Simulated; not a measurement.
Reaction (ligand exchange at the Si–O bond): `C=C[Si](N)(Cl)O[SiH3]` + NH₃ → `C=C[Si](N)(N)Cl` + silanol

Gas-phase electronic energies from the program, PBE0-D4/def2-TZVP geometries. CCSD(T)/CBS adds triple-zeta CCSD(T) − MP2 to the extrapolated MP2 energy (def2 sets, frozen cores). This one scheme is used for every species. Functionals use def2-TZVPP. B3LYP here is the variant with VWN-RPA as its local correlation; programs differ in this. Each species was taken in one conformer, which may not be the lowest.

(1) Is it downhill or uphill in electronic energy at CCSD(T)/CBS, and by how much? (Estimate.)

(2) What do these levels give: r2SCAN-D4, B3LYP-D4, HF/def2-TZVPP, CCSD/def2-TZVPP, HF/def2-QZVPP, MP2/CBS(def2)? (An estimate is asked.)

Largest T1 diagnostic among the species: 0.011.

Answers

(1) Computed: Uphill: ΔE = +63.2 kJ/mol.

(2) Computed: r2SCAN-D4 62.0, B3LYP-D4 66.0, HF/def2-TZVPP 70.3, CCSD/def2-TZVPP 64.9, HF/def2-QZVPP 71.6, MP2/CBS(def2) 61.6 kJ/mol.

In def2-TZVPP, CCSD(T) changes the Hartree–Fock value by −6.2 kJ/mol (the triples alone add −0.8 kJ/mol) and MP2 changes it by −7.8 kJ/mol. The D4 term adds +6.3 kJ/mol with B3LYP and +4.1 kJ/mol with PBE0; it sums over pairs of atoms, weighted by their polarisabilities, and B3LYP, whose exchange is more repulsive, gets the larger term. From PBE to PBE0 (25 % exact exchange), in def2-TZVPP and without D4, ΔE moves by +3.3 kJ/mol.

Wall times of runs on species here (4 to 15 atoms): PBE0-D4/def2-TZVPP single point (4 runs), 0.46 to 6 s each on 2 threads, plus one NVIDIA H100 GPU for 2 of the runs; PBE0-D4/def2-TZVP relaxation (4 runs), 2.4 s to 2.7 min each on 2 threads, plus one NVIDIA H100 GPU for 2 of the runs. The processor was AMD EPYC 7R13 (where recorded). Some hosts and some GPUs were shared, and the program was a development build.
